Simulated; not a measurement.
`C=NC[SiH2]C` + `PS` → `C[SiH2]SP` + `C=NC`  (ligand exchange at the Si–C bond)

Gas-phase electronic energies from the program, PBE0-D4/def2-TZVP geometries. CCSD(T)/CBS adds triple-zeta CCSD(T) − MP2 to the extrapolated MP2 energy (def2 sets, frozen cores). This one scheme is used for every species. DFT in def2-TZVPP. B3LYP here is the variant with VWN-RPA as its local correlation; programs differ in this. HSE06 is defined as in plane-wave codes. One conformer a species, not always the lowest.

```json
{"level": "LDA (SPW92)", "ΔE (kJ/mol)": "-65.3", "difference from CCSD(T)/CBS": "5.6"}
{"level": "PBE-D4", "ΔE (kJ/mol)": "-69.4", "difference from CCSD(T)/CBS": "1.5"}
{"level": "revPBE-D4", "ΔE (kJ/mol)": "-69.8", "difference from CCSD(T)/CBS": "1.1"}
{"level": "BLYP-D4", "ΔE (kJ/mol)": "-67.0", "difference from CCSD(T)/CBS": "3.9"}
{"level": "r2SCAN-D4", "ΔE (kJ/mol)": "-70.3", "difference from CCSD(T)/CBS": "0.6"}
{"level": "B97M-V", "ΔE (kJ/mol)": "-71.6", "difference from CCSD(T)/CBS": "-0.7"}
{"level": "PBE0-D4", "ΔE (kJ/mol)": "-71.1", "difference from CCSD(T)/CBS": "-0.2"}
{"level": "B3LYP-D4", "ΔE (kJ/mol)": "-68.5", "difference from CCSD(T)/CBS": "2.4"}
{"level": "r2SCANh-D4", "ΔE (kJ/mol)": "-70.9", "difference from CCSD(T)/CBS": "0.0"}
{"level": "r2SCAN0-D4", "ΔE (kJ/mol)": "-71.7", "difference from CCSD(T)/CBS": "-0.8"}
{"level": "HSE06-D4", "ΔE (kJ/mol)": "-71.2", "difference from CCSD(T)/CBS": "-0.3"}
{"level": "BHLYP-D4", "ΔE (kJ/mol)": "-71.7", "difference from CCSD(T)/CBS": "-0.8"}
{"level": "CAM-B3LYP-D4", "ΔE (kJ/mol)": "-65.7", "difference from CCSD(T)/CBS": "5.2"}
{"level": "ωB97X-V", "ΔE (kJ/mol)": "-67.7", "difference from CCSD(T)/CBS": "3.2"}
{"level": "ωB97M-V", "ΔE (kJ/mol)": "-68.0", "difference from CCSD(T)/CBS": "2.9"}
{"level": "B2PLYP", "ΔE (kJ/mol)": "-68.5", "difference from CCSD(T)/CBS": "2.4"}
{"level": "PBE-QIDH", "ΔE (kJ/mol)": "-72.5", "difference from CCSD(T)/CBS": "-1.6"}
{"level": "revPBE", "ΔE (kJ/mol)": "-68.0", "difference from CCSD(T)/CBS": "2.9"}
{"level": "BLYP", "ΔE (kJ/mol)": "-63.8", "difference from CCSD(T)/CBS": "7.1"}
{"level": "PBE0", "ΔE (kJ/mol)": "-69.9", "difference from CCSD(T)/CBS": "1.0"}
{"level": "B3LYP", "ΔE (kJ/mol)": "-65.7", "difference from CCSD(T)/CBS": "5.2"}
{"level": "r2SCAN0", "ΔE (kJ/mol)": "-71.6", "difference from CCSD(T)/CBS": "-0.7"}
{"level": "HSE06", "ΔE (kJ/mol)": "-70.0", "difference from CCSD(T)/CBS": "0.9"}
{"level": "CAM-B3LYP", "ΔE (kJ/mol)": "-64.3", "difference from CCSD(T)/CBS": "6.6"}
{"level": "LC-ωPBE", "ΔE (kJ/mol)": "-68.1", "difference from CCSD(T)/CBS": "2.8"}
{"level": "RPA@PBE/def2-TZVPP", "ΔE (kJ/mol)": "-63.5", "difference from CCSD(T)/CBS": "7.4"}
{"level": "HF/def2-SVP", "ΔE (kJ/mol)": "-66.3", "difference from CCSD(T)/CBS": "4.6"}
{"level": "MP2/def2-SVP", "ΔE (kJ/mol)": "-65.3", "difference from CCSD(T)/CBS": "5.6"}
{"level": "CCSD/def2-SVP", "ΔE (kJ/mol)": "-62.4", "difference from CCSD(T)/CBS": "8.5"}
{"level": "CCSD(T)/def2-SVP", "ΔE (kJ/mol)": "-62.6", "difference from CCSD(T)/CBS": "8.3"}
{"level": "HF/def2-TZVPP", "ΔE (kJ/mol)": "-70.6", "difference from CCSD(T)/CBS": "0.3"}
{"level": "MP2/def2-TZVPP", "ΔE (kJ/mol)": "-72.0", "difference from CCSD(T)/CBS": "-1.1"}
{"level": "SCS-MP2/def2-TZVPP", "ΔE (kJ/mol)": "-69.9", "difference from CCSD(T)/CBS": "1.0"}
{"level": "CCSD/def2-TZVPP", "ΔE (kJ/mol)": "-66.7", "difference from CCSD(T)/CBS": "4.2"}
{"level": "CCSD(T)/def2-TZVPP", "ΔE (kJ/mol)": "-67.8", "difference from CCSD(T)/CBS": "3.1"}
{"level": "HF/def2-QZVPP", "ΔE (kJ/mol)": "-70.3", "difference from CCSD(T)/CBS": "0.6"}
{"level": "MP2/def2-QZVPP", "ΔE (kJ/mol)": "-73.7", "difference from CCSD(T)/CBS": "-2.8"}
{"level": "SCS-MP2/def2-QZVPP", "ΔE (kJ/mol)": "-71.7", "difference from CCSD(T)/CBS": "-0.8"}
{"level": "HF/CBS(def2)", "ΔE (kJ/mol)": "-70.3", "difference from CCSD(T)/CBS": "0.6"}
{"level": "MP2/CBS(def2)", "ΔE (kJ/mol)": "-75.1", "difference from CCSD(T)/CBS": "-4.2"}
{"level": "CCSD(T)/CBS", "ΔE (kJ/mol)": "-70.9", "difference from CCSD(T)/CBS": "0"}
```

Largest T1 diagnostic among the species: 0.012.

From BLYP to BHLYP (50 % exact exchange), in def2-TZVPP and without D4, ΔE moves by −4.1 kJ/mol. At CCSD(T), def2-SVP lies +8.3 kJ/mol from the extrapolated value and def2-TZVPP +3.1 kJ/mol. Leaving LDA and LC-ωPBE aside and taking each functional with its dispersion term where it has one, the values spread over 6.8 kJ/mol, from PBE-QIDH to CAM-B3LYP-D4.

CCSD(T)/CBS has its own doubt, a few kJ/mol and more with outer-core shells, so smaller differences from it don't rank the levels.

Wall times of runs on species here (5 to 14 atoms): BLYP-D4/def2-TZVPP single point (4 runs), 0.85 to 2.1 s each; PBE0-D4/def2-TZVPP single point (4 runs), 1.1 to 3.4 s each; r2SCAN-D4/def2-TZVPP single point (4 runs), 2.2 to 4.9 s each; r2SCANh-D4/def2-TZVPP single point (4 runs), 2.3 to 5.5 s each; MP2/def2-QZVPP single point (3 runs), 12 to 33 s each; PBE0-D4/def2-TZVP vibrational analysis (4 runs), 20 s to 2.8 min each. They ran on 2 to 4 threads of various AMD EPYC and Arm Neoverse processors (where recorded). Some hosts were shared with other jobs. The program was a development build.
